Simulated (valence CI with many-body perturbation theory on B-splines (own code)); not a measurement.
# Fm94+: calculated level list

Method: valence CI with perturbative core correlation (CI+MBPT): four valence electrons over a frozen Dirac-Fock core [He], a basis of 11 s, 11 p, 10 d, 8 f, 5 g, 2 h functions for each j, with the one-electron correlation potential Σ1 (screened to all orders), the two-electron term Σ2, the three-electron term Σ3, Breit, model QED; selected single and double excitations, second order for the rest, scaled by the run's own slope (own B-spline code, finite nucleus).

The last digits are not significant, and no measured levels were compared; by estimate large intervals hold to a few tenths of a per cent, small ones and those within an open d or f shell to about a per cent. Among the levels kept, up to 1000 cm⁻¹ of a level comes from second order outside the variational space, and about a tenth of that is noise between levels of different J, which matters for small intervals.

Levels 91 to 135 of 160, with energies above the lowest level, (2s^2 2p1/2^2) J=0. "Leading %" is the weight of the configuration and term that name the level; weights of strongly mixed levels are sums over their largest components and can fall short, so below about 35 % the name and the second component can differ from the true leading terms, or belong to a minority configuration. In the jj column 3d3/2^4 stands for four electrons in 3d with j = 3/2. Lifetimes count E1, E2, E3, M1 and M2 decay at the calculated energies, and are blank where another channel may lead or the interval is too uncertain; long ones can be off by a factor of two.

```tsv
No.	Configuration	Term	J	E (Ry)	Leading %	Lifetime	Leading jj
91	2s²2p4f	³G	3	2250.3	72	929 as	2s^2 2p1/2 4f5/2 (98 %)
92	2s²2p4f	³F	2	2250.4	44	827 as	2s^2 2p1/2 4f5/2 (99 %)
93	2s2p²3p	³P°	0	2250.5	77	732 as	2s 2p1/2 2p3/2 3p3/2 (100 %)
94	2s2p²3p	³P°	2	2250.7	48	1.58 fs	2s 2p1/2 2p3/2 3p3/2 (98 %)
95	2s2p²3p	³D°	3	2252.0	56	1.73 fs	2s 2p1/2 2p3/2 3p3/2 (98 %)
96	2s2p²3p	¹P°	1	2252.4	43	659 as	2s 2p1/2 2p3/2 3p3/2 (100 %)
97	2s2p²3d	⁵F	2	2254.8	43	487 as	2s 2p1/2 2p3/2 3d3/2 (100 %)
98	2s2p²3d	⁵D	1	2255.4	45	591 as	2s 2p1/2 2p3/2 3d3/2 (100 %)
99	2s2p²3d	⁵F	3	2255.5	42	556 as	2s 2p1/2 2p3/2 3d3/2 (94 %)
100	2s2p²3d	⁵D	0	2256.0	81	1.97 fs	2s 2p1/2 2p3/2 3d3/2 (100 %)
101	2s²2p4f	³G	4	2256.4	41	911 as	2s^2 2p1/2 4f7/2 (97 %)
102	2s²2p4f	³D	3	2256.5	51	903 as	2s^2 2p1/2 4f7/2 (94 %)
103	2s2p²3d	³G	4	2258.1	32	2.93 fs	2s 2p1/2 2p3/2 3d3/2 (97 %)
104	2s2p²3p	³D°	3	2258.6	46	845 as	2s 2p1/2 2p3/2 3p3/2 (96 %)
105	2s2p²3d	³D	3	2258.7	34	158 as	2s 2p1/2 2p3/2 3d3/2 (99 %)
106	2s2p²3p	³D°	2	2258.8	36	817 as	2s 2p1/2 2p3/2 3p3/2 (98 %)
107	2s²2p3d	³F°	4	2259.4	98	161 fs	2s^2 2p3/2 3d5/2 (98 %)
108	2s2p²3d	³D	2	2259.6	35	137 as	2s 2p1/2 2p3/2 3d3/2 (100 %)
109	2s²2p3d	¹D°	2	2260.1	24	398 as	2s^2 2p3/2 3d5/2 (52 %)
110	2s2p²3p	³P°	0	2260.7	79	2.83 fs	2s 2p1/2 2p3/2 3p3/2 (100 %)
111	2s2p²3d	³P	1	2260.7	34	130 as	2s 2p1/2 2p3/2 3d3/2 (100 %)
112	2s2p²3p	³P°	1	2261.1	32	911 as	2s 2p1/2 2p3/2 3p3/2 (95 %)
113	2s²2p3d	¹D°	2	2261.5	20	449 as	2s 2p1/2 2p3/2 3p3/2 (54 %)
114	2s2p²3p	³P°	1	2261.6	42	1.24 fs	2s 2p1/2 2p3/2 3p3/2 (93 %)
115	2s²2p3d	³D°	3	2262.4	66	118 as	2s^2 2p3/2 3d5/2 (95 %)
116	2s²2p3d	¹P°	1	2264.2	54	187 as	2s^2 2p3/2 3d5/2 (88 %)
117	2s2p²3d	³F	2	2266.7	67	786 as	2s 2p1/2 2p3/2 3d3/2 (99 %)
118	2s2p²3d	³G	3	2267.0	48	1.11 fs	2s 2p1/2 2p3/2 3d3/2 (98 %)
119	2s2p²3d	³D	1	2267.7	37	403 as	2s 2p1/2 2p3/2 3d3/2 (99 %)
120	2s2p²4p	³P°	2	2268.2	38	5.54 fs	2s 2p1/2^2 4p3/2 (100 %)
121	2s2p²4p	³D°	1	2268.5	29	1.03 fs	2s 2p1/2^2 4p3/2 (100 %)
122	2s2p²3d	³D	1	2269.0	49	132 as	2s 2p1/2 2p3/2 3d3/2 (99 %)
123	2s2p²3d	³F	2	2269.1	31	132 as	2s 2p1/2 2p3/2 3d3/2 (98 %)
124	2s2p²3d	³P	0	2270.0	77	111 as	2s 2p1/2 2p3/2 3d3/2 (100 %)
125	2s2p²4d	³D	1	2270.9	49	1.54 fs	2s 2p1/2^2 4d3/2 (99 %)
126	2s2p²4d	³D	2	2271.0	30	1.31 fs	2s 2p1/2^2 4d3/2 (100 %)
127	2s2p²3d	⁵D	4	2283.7	44	8.20 fs	2s 2p1/2 2p3/2 3d5/2 (100 %)
128	2s2p²4d	³D	3	2283.9	39	366 as	2s 2p1/2^2 4d5/2 (98 %)
129	2s2p²4d	³D	2	2284.6	26	348 as	2s 2p1/2^2 4d5/2 (99 %)
130	2s2p²4f	³F°	3	2285.0	29	892 as	2s 2p1/2^2 4f5/2 (99 %)
131	2s2p²4f	³F°	2	2285.3	47	837 as	2s 2p1/2^2 4f5/2 (100 %)
132	2s2p²3d	³P	2	2286.4	28	218 as	2s 2p1/2 2p3/2 3d5/2 (99 %)
133	2s2p²3d	³G	5	2286.7	65	525 fs	2s 2p1/2 2p3/2 3d5/2 (100 %)
134	2s2p²3d	³F	3	2286.7	37	141 as	2s 2p1/2 2p3/2 3d5/2 (98 %)
135	2s2p²3d	³D	1	2288.6	39	198 as	2s 2p1/2 2p3/2 3d5/2 (98 %)
```

Timing: the run behind this needed 94 s of wall time on one thread of AMD EPYC 7R43 (Zen 3). The host was shared with other jobs, which can slow a run.
